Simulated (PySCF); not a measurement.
Molfile (atoms numbered from 1):
```
C4H9FGe
     RDKit          3D

 15 15  0  0  0  0  0  0  0  0999 V2000
   -1.6194    0.4495   -0.6518 C   0  0  0  0  0  0  0  0  0  0  0  0
   -0.5504    0.5193    0.4252 C   0  0  2  0  0  0  0  0  0  0  0  0
    1.2724    0.9299   -0.2751 Ge  0  0  0  0  0  4  0  0  0  0  0  0
    1.1964   -1.0445   -0.1030 C   0  0  0  0  0  0  0  0  0  0  0  0
    0.0060   -0.8558    0.8462 C   0  0  1  0  0  0  0  0  0  0  0  0
    0.4988   -0.7440    2.1345 F   0  0  0  0  0  0  0  0  0  0  0  0
   -1.9355    1.4558   -0.9643 H   0  0  0  0  0  0  0  0  0  0  0  0
   -1.2686   -0.0731   -1.5573 H   0  0  0  0  0  0  0  0  0  0  0  0
   -2.5152   -0.0860   -0.2930 H   0  0  0  0  0  0  0  0  0  0  0  0
   -0.9069    1.0741    1.3056 H   0  0  0  0  0  0  0  0  0  0  0  0
    2.2400    1.6664    0.6644 H   0  0  0  0  0  0  0  0  0  0  0  0
    1.3527    1.5209   -1.6976 H   0  0  0  0  0  0  0  0  0  0  0  0
    0.8888   -1.4940   -1.0591 H   0  0  0  0  0  0  0  0  0  0  0  0
    2.0203   -1.6315    0.3240 H   0  0  0  0  0  0  0  0  0  0  0  0
   -0.7387   -1.6749    0.8536 H   0  0  0  0  0  0  0  0  0  0  0  0
  1  2  1  0
  2  3  1  0
  3  4  1  0
  4  5  1  0
  5  6  1  0
  5  2  1  0
  1  7  1  0
  1  8  1  0
  1  9  1  0
  2 10  1  1
  3 11  1  0
  3 12  1  0
  4 13  1  0
  4 14  1  0
  5 15  1  1
M  END
```

Geometry: PBE0-D3(BJ)/def2-SVP; GIAO absolute shieldings from PySCF 2.14.0 with density-fitted response routines, gas phase, non-relativistic, averaged over equivalent atoms.

At PBE0/pcSseg-1 (171 basis functions, 40 s wall time on 1 thread of an Arm Neoverse N1, shared host):
| atoms | σ (ppm) |
| --- | --- |
| C5 | 82.6 |
| C2 | 145.8 |
| C4 | 161.6 |
| C1 | 167.5 |
| Ge3 | 1425.7 |
| F6 | 350.8 |
| H11 | 26.17 |
| H15 | 26.44 |
| H12 | 26.71 |
| H10 | 29.17 |
| H13 | 29.28 |
| H14 | 29.47 |
| H7/H8/H9 | 29.94 |

Estimate the result of repeating the calculation with PBE/pcSseg-2.

Results:


```csv
atoms,σ at PBE/pcSseg-2,change
C5,68.9,-13.7
C2,135.3,-10.5
C4,154.7,-6.9
C1,160.9,-6.6
Ge3,1380.0,-45.7
F6,332.5,-18.3
H11,25.91,-0.26
H15,26.04,-0.40
H12,26.50,-0.21
H10,28.92,-0.25
H13,28.93,-0.35
H14,29.45,-0.02
H7/H8/H9,29.80,-0.14
```

The largest change is at Ge3 (germanium bonded to 2 C, 2 H, in a 4-membered ring). Cost: 369 basis functions, 2.8 min wall time on 1 thread of an Arm Neoverse N1, shared host. The order of the carbon signals is the same at both levels.

Relativistic effects, spin–orbit coupling among them, are left out; they matter for Ge and for the light atoms bonded to it.
